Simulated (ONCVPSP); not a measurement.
Pseudopotential generation for Th: ONCV, PBE, scalar-relativistic.

* Element: thorium
* Generator: ONCVPSP 4.0.1
* Type: optimised norm-conserving Vanderbilt (ONCV)
* Functional: PBE
* Relativity: scalar-relativistic
* Frozen core: [Xe] 4f14 5d10
* Valence charge: 12
* Reference configuration: 6s2 6p6 6d2 7s2
* Partial waves: 6s+7s: rc 2.60 bohr, ncon 4, nbas 7, qcut 5.3 1/bohr, 2 projectors; 6p: rc 2.85 bohr, ncon 4, nbas 7, qcut 5 1/bohr, 1 projector; 6d: rc 3.65 bohr, ncon 4, nbas 8, qcut 4.7 1/bohr, 1 projector; f scattering state at 0.03 Ha: rc 3.70 bohr, ncon 3, nbas 7, qcut 2.8 1/bohr, 2 projectors, debl 1.8 Ha
* Local potential: polynomial inside 1.75 bohr (lpopt 5, dvloc0 4 Ha)
* Core correction: Teter function, fcfact 3.75, rcfact 1.65

In the f channel the program set the typed energies aside and used -0.140, 1.660 Ha.

Poles of the logarithmic derivatives, all-electron (AE) and pseudo (PS). s: poles at -1.6, 2.4 (AE) and -1.6, 2.3, 4.2 (PS) Ha. p: poles at -0.7, 2.6 (AE) and -0.7, 1.6, 4.5 (PS) Ha. d: poles at 0.1, 1.9, 4.8 (AE) and 0.1, 1.6, 3.7 (PS) Ha. f: poles at -0.1, 1.2, 3.2 (AE) and -0.1, 2.2, 4.5 (PS) Ha. Test radii: s 2.64, p 2.89, d 3.71, f 3.75 bohr.

- Cutoffs needed: 8.7 Ha and 11 Ha (the cutoffs (Ha) at which the residual kinetic energy of the hardest occupied pseudo-wave falls to 1 and 0.1 mHa per electron) The cutoffs count occupied waves only; projector 2 of the f channel, the hardest unoccupied one, needs 54 Ha at the loose tolerance.
- Ghost test: ghosts flagged at negative energy: f at -1131.9 eV; GHOST(+) flagged for f at 247.7 eV, f at 381.0 eV; a true bound ghost makes a file unfit for plane-wave use
- Largest excitation error: -122 meV (all-electron minus pseudo) for 6s1 6p6 6d2 7s2, out of 4 test configurations
- rms error of d²Exc/dni dnj: 3.82 mHa without and 2.27 mHa with the model core

Cost: the ONCVPSP run behind this took 4.5 s on one thread (processor not recorded).
